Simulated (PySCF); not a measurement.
# 29Si chemical shifts

[PySCF: PBE0/pcSseg-1 with gauge-including orbitals; geometry from GFN2-xTB; non-relativistic Hamiltonian; fast rotation and ring inversion assumed for equivalent nuclei; one conformer; no solvent model]

Shieldings were converted by a linear fit to measured shifts: 29Si (scatter 8.9 ppm rms, 25.8 ppm with the 6 outliers that the fit left out vs TMS, solution or neat liquid). Occasional misses reach two or three times the rms, and more in compound classes unlike the fitted ones.

Question: Give the 29Si shifts of `C=N[SiH2]N[SiH2]C[SiH3]`, `CCO/C([SiH3])=C/[SiH3]`, `C#C[Si](F)(F)C#CC`, `[SiH3]O[SiH2]C1=CC=C/C1=C\Cl`, `[SiH3]O[SiH2]CC1CC1`, `C[C@H](O)C1[SiH2]C[SiH2]1`, `[SiH3]OC1=CC=C[SiH2]/C1=C/Cl`, `O=CCCC[SiH2][SiH3]`, `O=CCC[SiH2]C[SiH3]`.

Answer: 
| compound | environment | δ (ppm) |
| --- | --- | --- |
| [CH2:1]=[N:2][SiH2:3][NH:4][SiH2:5][CH2:6][SiH3:7] | Si5: silicon bonded to C, N, 2 H | -35.5 |
| [CH2:1]=[N:2][SiH2:3][NH:4][SiH2:5][CH2:6][SiH3:7] | Si3: silicon bonded to 2 N, 2 H | -36.5 |
| [CH2:1]=[N:2][SiH2:3][NH:4][SiH2:5][CH2:6][SiH3:7] | Si7: silicon bonded to C, 3 H | -70.9 |
| [CH3:1][CH2:2][O:3]/[C:4]([SiH3:5])=[CH:6]/[SiH3:7] | Si5: silicon bonded to C, 3 H | -71.2 |
| [CH3:1][CH2:2][O:3]/[C:4]([SiH3:5])=[CH:6]/[SiH3:7] | Si7: silicon bonded to C, 3 H | -78.5 |
| C#C[Si](F)(F)C#CC | silicon bonded to 2 C, 2 F | -66.7 |
| [SiH3:1][O:2][SiH2:3][C:4]1=[CH:5][CH:6]=[CH:7]/[C:8]1=[CH:9]\[Cl:10] | Si3: silicon bonded to C, O, 2 H | -35.9 |
| [SiH3:1][O:2][SiH2:3][C:4]1=[CH:5][CH:6]=[CH:7]/[C:8]1=[CH:9]\[Cl:10] | Si1: silicon bonded to O, 3 H | -43.7 |
| [SiH3:1][O:2][SiH2:3][CH2:4][CH:5]1[CH2:6][CH2:7]1 | Si3: silicon bonded to C, O, 2 H | -27.4 |
| [SiH3:1][O:2][SiH2:3][CH2:4][CH:5]1[CH2:6][CH2:7]1 | Si1: silicon bonded to O, 3 H | -44.0 |
| [CH3:1][C@H:2]([OH:3])[CH:4]1[SiH2:5][CH2:6][SiH2:7]1 | Si5: silicon bonded to 2 C, 2 H, in a 4-membered ring | -34.3 |
| [CH3:1][C@H:2]([OH:3])[CH:4]1[SiH2:5][CH2:6][SiH2:7]1 | Si7: silicon bonded to 2 C, 2 H, in a 4-membered ring | -35.8 |
| [SiH3:1][O:2][C:3]1=[CH:4][CH:5]=[CH:6][SiH2:7]/[C:8]1=[CH:9]/[Cl:10] | Si1: silicon bonded to O, 3 H | -39.9 |
| [SiH3:1][O:2][C:3]1=[CH:4][CH:5]=[CH:6][SiH2:7]/[C:8]1=[CH:9]/[Cl:10] | Si7: silicon bonded to 2 C, 2 H, in a 6-membered ring | -55.9 |
| [O:1]=[CH:2][CH2:3][CH2:4][CH2:5][SiH2:6][SiH3:7] | Si6: silicon bonded to C, Si, 2 H | -68.4 |
| [O:1]=[CH:2][CH2:3][CH2:4][CH2:5][SiH2:6][SiH3:7] | Si7: silicon bonded to Si, 3 H | -106.6 |
| [O:1]=[CH:2][CH2:3][CH2:4][SiH2:5][CH2:6][SiH3:7] | Si5: silicon bonded to 2 C, 2 H | -43.1 |
| [O:1]=[CH:2][CH2:3][CH2:4][SiH2:5][CH2:6][SiH3:7] | Si7: silicon bonded to C, 3 H | -69.0 |

Time and hardware: 9 timed runs behind this (PBE0/pcSseg-1 NMR shielding; inputs of 12 to 19 atoms) took 37 to 93 s of wall time each (median 65 s), on one thread of various Arm Neoverse and Intel Xeon processors. The hosts were shared, so the times are rough.
